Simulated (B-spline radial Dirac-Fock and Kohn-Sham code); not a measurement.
## Sg 6d3/2: cross section and angular parameters

System: the Sg atom, configuration [Rn] 5f14 6d4 7s2 (predicted ground configuration); threshold 7.11 eV (orbital energy of the model). Level of theory: Dirac-Hartree-Slater photoionisation with a Latter tail; cross sections with all multipoles, angular parameters from the dipole term and its interference with E2; a radial atomic solver.

```csv
hν (eV),σ (kb),β,γ,δ
51.4,1290,0.880,0.053,0.019
60,?,?,?,?
74.2,424,1.215,0.099,0.013
80,331,1.294,0.096,0.008
111,107,1.655,-0.024,-0.001
116,91.8,1.701,-0.037,0.001
125,70.1,1.772,-0.040,0.006
135,52.8,1.832,-0.009,0.012
163,26.0,1.863,0.207,0.010
198,12.8,1.542,0.506,-0.026
199,12.6,1.526,0.512,-0.027
211,10.4,1.319,0.569,-0.041
213,10.1,1.281,0.575,-0.043
279,5.40,-0.085,0.368,-0.049
460,4.16,-0.642,-0.103,0.085
598,3.83,-0.267,0.035,0.090
1253.6,2.09,0.640,0.237,0.015
1486.9,1.68,0.788,0.194,0.004
2984.4,0.545,1.216,-0.033,0.007
4400,0.252,1.357,-0.001,0.033
5414.7,0.160,1.409,0.101,0.049
6280,0.113,1.436,0.214,0.062
7810,0.0668,1.462,0.439,0.081
9240,0.0435,1.472,0.657,0.096
9251.7,0.0434,1.472,0.658,0.096
10200,0.0336,1.473,0.802,0.105
13100,0.0170,1.465,1.224,0.130
13500,0.0156,1.463,1.279,0.133
15000,0.0116,1.452,1.480,0.145
```

Q: Give the values at 60 eV.

A: σ = 824 kb, β = 1.009, γ = 0.076, δ = 0.019.

Values without a named source are computed, but for edge energies of neutral atoms, which are taken from tables.
